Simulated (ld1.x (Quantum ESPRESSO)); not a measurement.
## What one change does to a pseudopotential (plutonium, PAW)

* Element: Pu (Z = 94)
* Generator: ld1.x (Quantum ESPRESSO) 7.5
* Type: PAW
* Functional: PBE
* Relativity: scalar-relativistic
* Frozen core: [Xe] 4f14 5d10
* Valence charge: 16
* Reference configuration: 5f6 6s2 6p6 6d0 7s2 7p0
* Partial waves: 6s (bound): rcut 2.00, rcutus 2.30 bohr; 7s (bound): rcut 2.00, rcutus 2.30 bohr; 6p (bound): rcut 2.30, rcutus 2.60 bohr; 7p (bound, empty): rcut 2.30, rcutus 2.60 bohr; 6d (bound, empty): rcut 2.15, rcutus 2.55 bohr; 6d channel at 2.6 Ry: rcut 2.15, rcutus 2.55 bohr; 5f (bound): rcut 1.40, rcutus 1.75 bohr; 5f channel at 2.4 Ry: rcut 1.40, rcutus 1.75 bohr
* Local potential: all-electron potential smoothed inside 2.20 bohr (lloc = -1)
* Core correction: a·sin(br)/r model core inside 1.10 bohr
* Augmentation charge: PSQ, radius 1.25 bohr

Change: all radii but the core radius scaled by about 0.76 (s 1.74, p 1.98, d 1.94, f 1.34 bohr, rcut 1.52/1.74/1.64/1.06); local potential all-electron potential smoothed inside 1.68 bohr (lloc = -1); augmentation PSQ, radius 0.96 bohr.

Cutoffs: the cutoffs (Ry, on a coarse ladder) from which the occupation-weighted sum of valence levels, in a spherical-Bessel basis at the reference potential, stays within 10 and 1 mRy of its value at 400 Ry; they do not see the model core or the augmentation charge, which bear on the density cutoff. Errors are all-electron minus pseudo energies relative to the spin-unpolarised reference configuration.

Q: What does the change do?

A: The potential gets harder (45 Ry and 80 Ry → 80 Ry and 140 Ry); of the 7 tests that both files solve, the error grows in 0 and shrinks in 3 by more than 15 % and 0.3 meV (median size 14.7 → 7.6 meV); neither file shows a bound ghost. A smaller radius makes the pseudo-wave follow the all-electron one further in, where it bends more sharply, so more plane waves are needed. Less of the atom is replaced, so other configurations are described better.

```csv
quantity,base,changed
"cutoff, loose",45 Ry,80 Ry
"cutoff, tight",80 Ry,140 Ry
loose cutoff by channel (10 mRy a level),"s 8 Ry, p 10 Ry, f 40 Ry","s 10 Ry, p 15 Ry, f 70 Ry"
bound ghosts,none,none
"error for 5f6 6s2 6p6 6d0 7s1 7p0, meV [ΔE 6.33 eV]",-6.0,-5.7
"error for 5f6 6s2 6p6 6d0 7s0 7p0, meV [ΔE 18.05 eV]",-15,-14
"error for 5f5 6s2 6p6 6d0 7s0 7p0, meV [ΔE 39.71 eV]",+16,+7.6
"error for 5f6 6s2 6p6 6d0.5 7s1.5 7p0, meV [ΔE 1.27 eV]",-1.0,-1.0
"error for 5f6 6s2 6p6 6d0 7s0 7p2, meV [ΔE 6.22 eV]",-6.4,-6.1
"error for 5f5 6s2 6p6 6d0 7s2 7p0, meV [ΔE 7.16 eV]",+32,+27
"error for 5f5 6s2 6p6 6d1 7s1 7p0, meV [ΔE 8.75 eV]",+26,+20
lowest overlap eigenvalue by channel,"s 0.03, p 0.01, d 0.58, f 0.27","s 0.25, p 0.41, d 0.65, f 0.89"
```

Of two timed runs behind this, the shorter took 3.8 s of wall time and the longer 5.7 s, on one thread (processor not recorded).
